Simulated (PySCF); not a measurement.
Al(H)3(NH3) (AlH₆N), SMILES N.[AlH3] (of its parts, which are bonded in the computed structure), neutral, multiplicity 1. Atoms are numbered in the order given.

```xyz
8

Al     0.0000     0.0000     0.8048
H      1.3703     0.7912     1.0625
H     -1.3703     0.7912     1.0625
H      0.0000    -1.5823     1.0625
N      0.0000     0.0000    -1.2559
H     -0.8205    -0.4737    -1.6197
H      0.8205    -0.4737    -1.6197
H      0.0000     0.9474    -1.6197
```

Coordinates come from a PBE0-D3(BJ)/def2-TZVP optimisation.

The numbers are results of C-PCM-ωB97X/def2-SVP run with PySCF 2.14.0, not measurements.

The values are the electrostatic part of the solvation free energy, E(continuum) − E(gas) at the gas-phase geometry, in a cavity of scaled van der Waals radii (PySCF's table); cavitation and dispersion terms are not included. A continuum can't describe solvent molecules that bind to the metal. In vacuum the orbital gap is 12.00 eV. The dipole moment in vacuum is 5.73 D.

Computed values in water (ε = 78.36), chlorobenzene (ε = 5.70), cyclohexanone (ε = 15.62):
| solvent | ε | ΔG(elec) (kcal/mol) | dipole (D) | gap (eV) |
|---|---|---|---|---|
| water | 78.36 | -14.9 | 6.75 | 12.96 |
| chlorobenzene | 5.70 | -12.1 | 6.55 | 12.84 |
| cyclohexanone | 15.62 | -14.0 | 6.68 | 12.92 |
